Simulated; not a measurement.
Reaction (ligand exchange at the In–S bond): `C[CH2][InH][SH]` + NH₃ → `C[CH2][InH][NH2]` + H₂S

Program: an electronic-structure code. Geometries: PBE0-D4/def2-TZVP. ΔE: electronic, gas phase. CCSD(T)/CBS is the MP2 limit (def2-TZVPP, def2-QZVPP) plus CCSD(T) − MP2 in def2-TZVPP, frozen cores. This one scheme is used for every species. Functionals use def2-TZVPP. B3LYP here is the variant with VWN-RPA as its local correlation; programs differ in this. HSE06 is defined as in plane-wave codes. Elements past krypton have def2 core potentials. For In outer-core shells are correlated without core-valence functions, which leaves a few kJ/mol of doubt a bond. Each species was taken in one conformer, which may not be the lowest.

| level | ΔE (kJ/mol) | difference from CCSD(T)/CBS |
| --- | --- | --- |
| LDA (SPW92) | 86.0 | 0.4 |
| PBE-D4 | 90.4 | 4.8 |
| revPBE-D4 | 89.5 | 3.9 |
| BLYP-D4 | 84.9 | -0.7 |
| r2SCAN-D4 | 91.4 | 5.8 |
| PBE0-D4 | 93.9 | 8.3 |
| B3LYP-D4 | 88.1 | 2.5 |
| r2SCANh-D4 | 92.6 | 7.0 |
| HSE06-D4 | 94.3 | 8.7 |
| BHLYP-D4 | 92.0 | 6.4 |
| CAM-B3LYP-D4 | 82.6 | -3.0 |
| ωB97X-V | 84.7 | -0.9 |
| ωB97M-V | 86.9 | 1.3 |
| B2PLYP | 85.8 | 0.2 |
| PBE-QIDH | 92.0 | 6.4 |
| PBE | 89.3 | 3.7 |
| revPBE | 89.6 | 4.0 |
| BLYP | 83.1 | -2.5 |
| PBE0 | 92.7 | 7.1 |
| B3LYP | 86.2 | 0.6 |
| r2SCAN0 | 93.8 | 8.2 |
| HSE06 | 93.1 | 7.5 |
| BHLYP | 89.0 | 3.4 |
| CAM-B3LYP | 81.3 | -4.3 |
| LC-ωPBE | 82.6 | -3.0 |
| RPA@PBE/def2-TZVPP | 79.1 | -6.5 |
| HF/def2-SVP | 95.6 | 10.0 |
| MP2/def2-SVP | 84.7 | -0.9 |
| CCSD/def2-SVP | 83.6 | -2.0 |
| CCSD(T)/def2-SVP | 83.1 | -2.5 |
| MP2/def2-TZVPP | 87.4 | 1.8 |
| SCS-MP2/def2-TZVPP | 84.1 | -1.5 |
| CCSD/def2-TZVPP | 84.4 | -1.2 |
| CCSD(T)/def2-TZVPP | 84.7 | -0.9 |
| HF/def2-QZVPP | 90.6 | 5.0 |
| MP2/def2-QZVPP | 87.5 | 1.9 |
| SCS-MP2/def2-QZVPP | 84.3 | -1.3 |
| HF/CBS(def2) | 90.4 | 4.8 |
| MP2/CBS(def2) | 88.3 | 2.7 |
| CCSD/CBS(def2) | 85.3 | -0.3 |
| CCSD(T)/CBS | 85.6 | 0 |

Largest T1 diagnostic among the species: 0.014.

In def2-TZVPP, CCSD(T) changes the Hartree–Fock value by −7.0 kJ/mol (the triples alone add +0.3 kJ/mol) and MP2 changes it by −4.3 kJ/mol. From BLYP to BHLYP (50 % exact exchange), in def2-TZVPP and without D4, ΔE moves by +5.8 kJ/mol. Leaving LDA and LC-ωPBE aside and taking each functional with its dispersion term where it has one, the values spread over 11.7 kJ/mol, from CAM-B3LYP-D4 to HSE06-D4. LDA lies −3.3 kJ/mol from PBE without D4.

CCSD(T)/CBS has its own doubt, a few kJ/mol and more with outer-core shells, so smaller differences from it don't rank the levels.

Wall-clock times of runs on species here (3 to 12 atoms): BLYP-D4/def2-TZVPP single point (4 runs), 0.2 to 2.3 s each; PBE-D4/def2-TZVPP single point (4 runs), 0.2 to 2.6 s each; r2SCANh-D4/def2-TZVPP single point (4 runs), 0.4 to 4.9 s each; BHLYP-D4/def2-TZVPP single point (4 runs), 0.97 to 75 s each; PBE0-D4/def2-TZVP relaxation (4 runs), 0.6 to 24 s each; PBE0-D4/def2-TZVP vibrational analysis (4 runs), 2.9 s to 2.6 min each. They ran on 2 to 4 threads of various AMD EPYC and Intel Xeon processors (where recorded). Some hosts were shared, so the times are rough. The program was a development build.
